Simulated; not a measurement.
Question: Coulomb parameter of the 5f shell of the neptunium ion Np+ in the model configuration [Rn] 5f3 6d1 7s1 7p1, as a second difference U = [E(n + 1) + E(n - 1) - 2 E(n)] / (1)^2 with all orbitals relaxed. "Bare": the charge of the atom changes with n. "Screened": the 7p shell takes up the change at fixed total charge, which measures U(5f,5f) + U(7p,7p) - 2 U(5f,7p). All-electron calculation, scalar-relativistic Kohn-Sham, SCAN, spin-unpolarised, spherical densities, finite nucleus; meta-GGA in the generalised Kohn-Sham scheme; Fermi nuclear charge, rms radius 5.7436 fm. Program: a radial shooting solver on a logarithmic mesh with Libxc functionals. Estimate both.

Answer: U(bare) = 12.010 eV, U(screened by 7p) = 5.044 eV, against the Slater integral F0(5f,5f) = 18.906 eV with frozen orbitals.

Cost: 5 timed runs behind this needed 0.22 to 0.37 s of wall time each (median 0.34 s), on one thread (processor not recorded).
